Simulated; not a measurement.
Consider the isomerisation: `C[SiH2]C(O)O` → `COC[SiH2]O`.

Calculated with an electronic-structure code (gas phase, PBE0-D4/def2-TZVP geometries, no zero-point term in ΔE). CBS: MP2 limit from def2 TZ/QZ plus the TZ coupled-cluster correction, frozen cores. Functionals use def2-TZVPP. Each species was taken in one conformer, which may not be the lowest.

CCSD(T)/CBS gives -0.62 eV.

Q: Another level gave -0.64 eV. Which?
A. PBE/def2-TZVPP
B. r2SCAN-D4/def2-TZVPP
C. PBE0/def2-TZVPP
D. CCSD/def2-TZVPP

A: D. CCSD/def2-TZVPP -0.64, PBE -0.47, PBE0 -0.52, r2SCAN-D4 -0.58 eV.

Largest T1 diagnostic among the species: 0.011.

From PBE to PBE0 (25 % exact exchange), in def2-TZVPP and without D4, ΔE moves by −0.04 eV. In def2-TZVPP, CCSD(T) changes the Hartree–Fock value by +0.14 eV (the triples alone add +0.02 eV) and MP2 changes it by +0.12 eV.

CCSD(T)/CBS has its own doubt, a few kJ/mol and more with outer-core shells, so smaller differences from it don't rank the levels.

Wall-clock times of runs on species here (13 atoms): PBE0-D4/def2-TZVPP single point (2 runs), 2.5 to 2.8 s each; PBE0-D4/def2-TZVP vibrational analysis, 2.7 min. They ran on 4 threads of Arm Neoverse V2 or Intel Xeon Platinum 8488C. The hosts were shared, so the times are rough. The program was a development build.
